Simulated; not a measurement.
Two members of one family (Oligo(ethylene)), computed with an electronic-structure code in the gas phase. Binding counts from free atoms in the multiplicity of their measured ground term, without zero-point energy. The structures are stationary points that may keep the symmetry of their start.

First: CCCCCCCCCCCC (singlet, charge 0, PBE-D4/def2-SVP geometry).

```xyz
38

C    -2.413   -4.270    1.381
C    -2.598   -3.398    2.626
C    -1.285   -2.917    3.266
C    -0.369   -2.081    2.359
C    -1.003   -0.784    1.838
C    -0.044    0.138    1.074
C     0.485   -0.441   -0.245
C     1.443    0.483   -1.011
C     0.811    1.774   -1.544
C     1.777    2.634   -2.364
C     1.156    3.927   -2.901
C     2.124    4.776   -3.724
H    -3.385   -4.649    1.005
H    -1.936   -3.713    0.550
H    -1.773   -5.151    1.597
H    -3.171   -3.965    3.390
H    -3.235   -2.522    2.372
H    -0.717   -3.802    3.626
H    -1.529   -2.324    4.174
H    -0.025   -2.704    1.504
H     0.553   -1.825    2.926
H    -1.869   -1.025    1.181
H    -1.429   -0.226    2.701
H     0.821    0.394    1.730
H    -0.563    1.100    0.873
H    -0.379   -0.699   -0.900
H     1.006   -1.400   -0.042
H     1.877   -0.080   -1.866
H     2.306    0.741   -0.355
H     0.414    2.381   -0.702
H    -0.074    1.516   -2.170
H     2.172    2.035   -3.216
H     2.667    2.885   -1.742
H     0.765    4.525   -2.047
H     0.264    3.673   -3.518
H     1.646    5.704   -4.098
H     2.503    4.217   -4.605
H     3.010    5.075   -3.123
```

```
              level  HOMO (eV)  LUMO (eV)  gap (eV)  binding per atom (eV)
    PBE-D4/def2-SVP      -6.97       0.81      7.78                   4.28
   PBE-D4/def2-TZVP      -7.01       0.31      7.32                   4.24
r2SCAN-D4/def2-TZVP      -7.29       0.95      8.24                   4.17
   PBE0-D4/def2-SVP      -8.34       1.67     10.01                   4.24
  PBE0-D4/def2-TZVP      -8.34       1.11      9.45                   4.19
```

Second: CCCCCCCCCCCCCC (singlet, charge 0, PBE-D4/def2-SVP geometry).

```
atom    x (Å)    y (Å)    z (Å)
  C1   1.8610  -5.7940  -3.6106
  C2   2.4243  -4.3830  -3.4358
  C3   1.5652  -3.4879  -2.5381
  C4   2.1231  -2.0707  -2.3694
  C5   1.3278  -1.1730  -1.4120
  C6  -0.1016  -0.8579  -1.8740
  C7  -0.8389   0.1711  -1.0060
  C8  -1.1008  -0.2819   0.4367
  C9  -1.9782   0.6742   1.2545
 C10  -1.3718   2.0601   1.4971
 C11  -2.2372   2.9521   2.3923
 C12  -1.7152   4.3853   2.5693
 C13  -0.3142   4.5127   3.1903
 C14  -0.1825   3.9003   4.5857
 H15   0.8485  -5.7705  -4.0654
 H16   2.5053  -6.4175  -4.2642
 H17   1.7700  -6.3153  -2.6354
 H18   3.4543  -4.4397  -3.0160
 H19   2.5365  -3.8983  -4.4313
 H20   0.5345  -3.4440  -2.9537
 H21   1.4626  -3.9624  -1.5341
 H22   2.1826  -1.5806  -3.3680
 H23   3.1739  -2.1412  -2.0082
 H24   1.8765  -0.2139  -1.2764
 H25   1.3037  -1.6502  -0.4068
 H26  -0.7011  -1.7943  -1.9108
 H27  -0.0616  -0.4834  -2.9212
 H28  -1.8149   0.4125  -1.4839
 H29  -0.2609   1.1223  -1.0038
 H30  -1.5826  -1.2849   0.4120
 H31  -0.1326  -0.4263   0.9680
 H32  -2.2011   0.2055   2.2400
 H33  -2.9642   0.7906   0.7501
 H34  -1.2030   2.5774   0.5257
 H35  -0.3611   1.9356   1.9476
 H36  -2.3576   2.4655   3.3861
 H37  -3.2645   2.9998   1.9649
 H38  -2.4379   4.9527   3.1975
 H39  -1.7128   4.8921   1.5793
 H40   0.4394   4.0547   2.5119
 H41  -0.0495   5.5916   3.2374
 H42  -0.9288   4.3296   5.2875
 H43   0.8233   4.0831   5.0165
 H44  -0.3380   2.8019   4.5745
```

What does the change do? Estimate second minus first.


```tsv
level	Δ HOMO (eV)	Δ LUMO (eV)	Δ gap (eV)	Δ binding per atom (eV)
PBE-D4/def2-SVP	-0.10	-0.02	0.08	0.01
PBE-D4/def2-TZVP	-0.10	-0.05	0.05	0.01
r2SCAN-D4/def2-TZVP	-0.10	-0.05	0.04	0.01
PBE0-D4/def2-SVP	-0.10	-0.02	0.09	0.01
PBE0-D4/def2-TZVP	-0.10	-0.05	0.04	0.01
```

Wall-clock times with 38 to 44 atoms in the input: PBE-D4/def2-TZVP single point (5 runs), 8.5 to 19 s each on 2 to 4 threads, plus one NVIDIA H100 GPU for 4 of the runs; PBE-D4/def2-SVP single point (4 runs), 4.9 to 40 s each on 2 to 4 threads, plus one NVIDIA H100 GPU for one of the runs; PBE0-D4/def2-TZVP single point (5 runs), 6.5 to 47 s each on 2 to 4 threads, plus one NVIDIA H100 GPU for 4 of the runs; PBE-D4/def2-SVP relaxation (2 runs), 15 to 21 s each on 2 to 4 threads, plus one NVIDIA H100 GPU for one of the runs; r2SCAN-D4/def2-TZVP single point (2 runs), 9.5 to 26 s each on 2 to 4 threads, plus one NVIDIA H100 GPU for one of the runs; PBE0-D4/def2-SVP single point (5 runs), 9.5 s to 2.9 min each on 2 to 4 threads, plus one NVIDIA H100 GPU for one of the runs. They ran on 2 to 4 threads of AMD EPYC 7R13 or Arm Neoverse V1, plus one NVIDIA H100 GPU for 12 of the runs. Launch command of the longest: `dft run in.yaml --threads 4 --pin off --events-out ev --progress --plain --max-ram 6963MiB`. Each time covers all that its run computed. The hosts and some GPUs were shared, and the program was a development build.
